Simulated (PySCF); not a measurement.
Finite-field polarisability of Si⁺ (silicon, charge +1)

[Ne] 3s2 3p1, 2P determinant. Calculation: PySCF 2.14, in def2-QZVPPD; the non-relativistic Hamiltonian (point nucleus). Frozen: [Ne]. Energy changes in a uniform field (μhartree):

```csv
axis,F (au),HF,MP2,CCSD,CCSD(T)
x,0.0032,-98.123,-95.346,-94.092,-94.019
x,0.0064,-392.540,-381.439,-376.425,-376.132
y,0.0031,-97.805,-95.431,-93.624,-93.585
y,0.0062,-391.461,-381.964,-374.733,-374.573
```

By symmetry the remaining axis equals x.

Task: Derive α along x at CCSD(T) from the two fields.

Result: With ΔE = −αF²/2 − γF⁴/24, α = −(16 ΔE(F) − ΔE(2F))/(6F²) = 18.36 bohr³.

Task: And the mean polarisability at each level?

Result: The components xx, yy, zz at CCSD(T) are 18.36, 19.47, 18.36, the third axis being equal by symmetry to one of the two computed. Means: HF 19.56, MP2 19.03, CCSD 18.74, CCSD(T) 18.73 bohr³.
